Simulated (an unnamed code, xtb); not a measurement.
One start relaxed at several levels (xtb for GFN2-xTB, else the unnamed code in def2-TZVP; the unnamed code runs unrestricted): LiO3, start arrangement: tetrahedron, atoms in the order Li-O-O-O.

```xyz
4

Li     0.3021     0.6404     0.6741
O     -0.1497     0.4700    -0.8521
O     -0.8402    -0.4167     0.2998
O      0.6878    -0.6939    -0.1217
```
Charge 0, spin multiplicity 2.

Bonds are judged by distance (1.2 times the sum of covalent radii, 1.32 for bridging hydrogen, 1.5 where pieces are held stiffly; atoms across a flat four-ring of two O, N, S or halogen bridges, and doubly bridged s-block atoms, are not joined).

The multiplicity alone is fixed; the levels may sit in different spatial states.

```
level                first stationary point  lowering from it (kcal/mol)                                                                         final structure  point group  Li–O bonds (Å)  O–O bonds (Å)  lowest mode (cm⁻¹)  rough cost (core-s, shared machine)
-------------------  ----------------------  ---------------------------  --------------------------------------------------------------------------------------  -----------  --------------  -------------  ------------------  -----------------------------------
GFN2-xTB                            minimum                          0.0  planar, 5 bonds (1 Li with 3 neighbours, 2 O with 2 neighbours, 1 O with 3 neighbours)          C2v  1.750 to 2.069          1.312                 104                                    -
B3LYP (VWN5)-D3(BJ)                 minimum                          0.0  planar, 5 bonds (1 Li with 3 neighbours, 2 O with 2 neighbours, 1 O with 3 neighbours)          C2v      (withheld)     (withheld)          (withheld)                                   80
```

**Question.** Estimate the withheld B3LYP (VWN5)-D3(BJ) entries.

**Answer.** 
- B3LYP (VWN5)-D3(BJ), Li–O bonds (Å): 1.840 to 2.216
- B3LYP (VWN5)-D3(BJ), O–O bonds (Å): 1.352
- B3LYP (VWN5)-D3(BJ), lowest mode (cm⁻¹): 186

The multiplicity was held at 2; other spin states were not compared, and one may lie lower.
GFN2-xTB: This xTB method has no spin polarisation; the multiplicity only sets the occupations.
B3LYP (VWN5)-D3(BJ): At the end point <S²> = 0.75.
